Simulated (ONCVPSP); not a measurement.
Mn (Z = 25): ONCV pseudisation with PBE, fully relativistic reference atom.

ONCVPSP 4.0.1 input, shortened (lines: element, Z, core and valence counts, functional; n l f; lmax; l rc ep ncon nbas qcut; lloc lpopt rc5 dvloc0; l nproj debl; icmod fcfact rcfact), PBE, fully relativistic:

```
  Mn 25.00    4    2        4      upf
    1    0    2.00
    2    0    2.00
    2    1    6.00
    3    0    2.00
    3    1    6.00
    3    2    4.00
    3
    0    1.35    0.26    4    7    4.80
    1    1.20    0.00    3    6   11.50
    2    1.55    0.00    5   10    9.10
    3    1.45    0.26    5    8    8.80
    4    4    0.80    4.00
    0    2    0.40
    1    2    2.60
    2    2    2.10
    3    2    2.30
    1    0.45    0.00
```

Open shells are filled in proportion to 2j + 1.

All-electron outer shells of the reference configuration (PBE, scalar-relativistic, ld1.x):

```tsv
shell	level (eV)	outermost node (bohr)	outermost maximum (bohr)
3p	-90.29	0.31	0.75
3d	-41.20	–	0.75
```

Does the generator finish with these settings?

No. ONCVPSP 4.0.1 stopped with "optimize: ERROR ps0norm > uunorm, code will stop": the continuity conditions at rc already need more norm inside rc than the all-electron wave has, so norm conservation cannot be met. It happened in the s channel.

The ONCVPSP run behind this lasted 0.3 s of wall time on one thread (processor not recorded). The command was `oncvpspr.x < Mn.dat > Mn.out`.
